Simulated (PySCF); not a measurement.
Does the structure fit the spectrum?

A compound C₈H₁₁P gives the data below (simulated from a calculation) and was assigned the structure `CPc1ccccc1C`.

13C{1H} NMR (computed): δ 142.8 (CH), 140.1 (CH, 2C), 138.9 (CH, 2C), 117.7 (CH2), 51.1 (CH), 14.8 (CH3).

1H NMR (600 MHz, computed): δ 6.67 (m, 2H), 6.44 (m, 2H), 5.71 (m, 1H), 5.21 (m, 1H), 4.97 (m, 1H), 3.65 (m, 1H), 1.25 (m, 3H).

Method: GFN2-xTB geometry, shielding tensors at PBE0/pcSseg-1 (GIAO), in PySCF (a single conformation, gas phase, one averaged value for each set of equivalent atoms, relativity neglected).

Shifts are taken against calculated references (same method and geometry level): TMS for 1H, 13C.

(1) Compare with the shifts computed for the proposed structure, pairing carbons in order of shift.

(2) Which isomer fits?

## Answers

(1) Mapped SMILES: `[CH3:1][PH:2][c:3]1[cH:4][cH:5][cH:6][cH:7][c:8]1[CH3:9]`. Hydrogens are named by the atom that carries them.

```tsv
atom	computed for proposal	given list	difference
C8	146.1	142.8	+3.3
C3	145.8	140.1	+5.7
C4	140.7	140.1	+0.6
C7	134.7	138.9	-4.2
C6	134.5	138.9	-4.4
C5	131.6	117.7	+13.9
C9	22.7	51.1	-28.4
C1	11.9	14.8	-2.9
```

The rms difference is 11.7 ppm and the largest -28.4 ppm at C9 (methyl carbon on an aromatic ring). The proposal also would give 8 carbon signals, not 6. The carbon types in order of shift don't match either: C, C, CH, CH, CH, CH, CH3, CH3 for the proposal against CH, CH, CH, CH, CH, CH2, CH, CH3 in the data. The proposal doesn't fit.

(2) `C=CC1C=CP(C)C=C1`.

- δC 142.8, 140.1, 138.9: alkene CH; as expected for a trigonal carbon in a double bond.
- δC 117.7: terminal =CH2 carbon; as expected for a trigonal carbon in a double bond.
- δC 51.1: allylic sp3 CH; saturated and bonded to C and H only.
- δH 5.21, 4.97: hydrogen on a terminal =CH2 carbon; olefinic region.

Other isomers checked: CP(C)c1ccccc1 (rms 13.7 ppm); CC(C)c1cccpc1 (rms 30.8 ppm).

The shifts were computed for this structure.

Splittings by 31P in the carbon and heteronuclear signals aren't shown, as no couplings were computed. Shifts are as computed. Against solution values, carbons near 30 ppm lie about +3 ppm off and those near 130 ppm about +5 ppm. Of 1211 compounds with measured shifts, 218 miss one by over three times the rms of a fit or turn the order of signals round; such compounds aren't used in these exercises. No couplings were computed; multiplicities are counted from neighbouring protons, with m where these are inequivalent, close in shift, in a saturated or five-membered ring or joined by F or P, and br s for small geminal =CH2 splittings.

Run times: 4 timed runs behind this (PBE0/pcSseg-1 NMR shielding; inputs of 20 atoms) needed 41 to 49 s of wall time each, on one thread of various Arm Neoverse and Intel Xeon processors. The hosts were shared, so the times are rough.
